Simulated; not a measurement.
Results of a calculation; reference values are marked as such.
Q: Valence configurations of Pa II (all share [Rn]). Level of theory: Dirac Kohn-Sham, PBE, spin-unpolarised, spherical densities, point nucleus; open shells fill j = l - 1/2 first (a radial shooting solver on a logarithmic mesh with Libxc functionals). Order these by energy: 5f1 7s2 7p1; 5f3 7s1; 5f2 6d1 7s1; 5f3.5 7p0.5; 5f1 6d1 7s2; 5f1.5 6d0.5 7s2; 5f1.5 7s2 7p0.5; 5f2 7s2; 5f2 7p2; 7s2 7p2.

A: From the lowest, in eV above it: 5f2 7s2 0.000; 5f1.5 6d0.5 7s2 0.598; 5f2 6d1 7s1 0.901; 5f3 7s1 1.465; 5f1 6d1 7s2 1.700; 5f1.5 7s2 7p0.5 2.121; 5f3.5 7p0.5 4.474; 5f1 7s2 7p1 5.314; 5f2 7p2 6.680; 7s2 7p2 15.215. NIST lists [Rn] 5f2 7s2 as the ground configuration; this level of theory agrees among the configurations tried. The energies are those of spherical spin-averaged densities, not of single terms.

Timing: 10 timed runs behind this took 0.19 to 0.22 s of wall time each (median 0.22 s), on one thread (processor not recorded).
